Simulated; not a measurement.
The numbers below are computed, except where a source is named.
The neptunium ion Np70+, configuration [Ar] 3d5.

Code: a radial shooting solver on a logarithmic mesh with Libxc functionals. Model: scalar-relativistic Kohn-Sham, PBE, spin-unpolarised, spherical densities, point nucleus.

Energy parts (hartree):
total: -23489.9286
kinetic: 28626.7432
electron-nucleus: -54602.0320
Hartree: 2764.3695
exchange-correlation: -279.0093

Orbitals (lengths in bohr, moments of r in powers of bohr; r(max) is where P^2 peaks):
orbital  occ.  eigenvalue (hartree)    r(max)
1s          2             -4578.610  0.007952
2s          2             -1014.983   0.04734
2p          6             -873.0494   0.04058
3s          2             -382.8509    0.1314
3p          6             -342.5891    0.1334
3d          5             -312.4504    0.1077

The highest occupied level is 3d at -8502.2 eV. Summed over all electrons, <r^2> = 0.3090 bohr^2, which gives a Langevin (diamagnetic) susceptibility term of -0.245 x 10^-6 cm^3/mol. For comparison, the ionisation energy in NIST's Atomic Spectra Database is 8480 eV (theoretical). In exact Kohn-Sham theory the highest level is minus the ionisation energy; the functional's error, spin-orbit coupling or QED terms that a run lacks, the filling of open shells and the uncertainty of a tabulated value can all part the two.

Beside tabulated values, note that spin-unpolarised runs miss the spin-polarisation part of the exchange energy of open shells, and scalar-relativistic runs lack spin-orbit coupling.

Run time: the run behind this took 0.07 s of wall time on one thread (processor not recorded).
